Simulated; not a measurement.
Reactions of CH₈BInSi, SMILES `B[SiH2][CH2][InH2]`.

Calculated with an electronic-structure code (gas phase, PBE0-D4/def2-TZVP geometries, no zero-point term in ΔE). CBS: MP2 limit from def2 TZ/QZ plus the TZ coupled-cluster correction, frozen cores. This one scheme is used for every species. Double bonds are as drawn, so ΔE can hold a change between cis and trans. Elements past krypton have def2 core potentials. For In outer-core shells are correlated without core-valence functions, which leaves a few kJ/mol of doubt a bond. Each species was taken in one conformer, which may not be the lowest.

Question: Order these by ΔE at CCSD(T)/CBS, lowest first. (Best estimate.)
A. `B[SiH2][CH2][InH2]` + `O=C/C=C\O` → `B/C=C/O` + `O=C[SiH2][CH2][InH2]`
B. `B[SiH2][CH2][InH2]` + `N[SiH2]F` → `B[SiH2]N[SiH2]F` + `[CH3][InH2]`
C. `B[SiH2][CH2][InH2]` + H₂S → `[SH][InH2]` + `B[SiH2]C`
D. `B[SiH2][CH2][InH2]` + `BNCC` → `BN(B)CC` + `[SiH3][CH2][InH2]`
E. `B[SiH2][CH2][InH2]` + `CC(N)O` → `BNC(C)O` + `[SiH3][CH2][InH2]`
F. `B[SiH2][CH2][InH2]` + H–F → `B[SiH2]CF` + `[InH3]`
G. `B[SiH2][CH2][InH2]` + `[SiH3]N[SiH3]` → `[SiH3][N]([SiH3])[InH2]` + `B[SiH2]C`
H. `B[SiH2][CH2][InH2]` + `COC` → `B[SiH2]COC` + `[CH3][InH2]`

Answer: E (-173.7 kJ/mol), D (-120.8 kJ/mol), C (-103.6 kJ/mol), G (-51.3 kJ/mol), B (-29.1 kJ/mol), A (-14.9 kJ/mol), H (+33.6 kJ/mol), F (+124.5 kJ/mol).

Largest T1 diagnostic: 0.018, for `O=C/C=C\O`.

Wall-clock times of runs on species here (2 to 14 atoms): PBE0-D4/def2-TZVP relaxation (22 runs), 0.6 to 96 s each on 2 to 4 threads, plus one NVIDIA H100 GPU for one of the runs; PBE0-D4/def2-TZVP vibrational analysis (17 runs), 1.2 s to 3.5 min each on 2 to 4 threads. They ran on various AMD EPYC and Arm Neoverse processors (where recorded). Some hosts and some GPUs were shared, and the program was a development build.
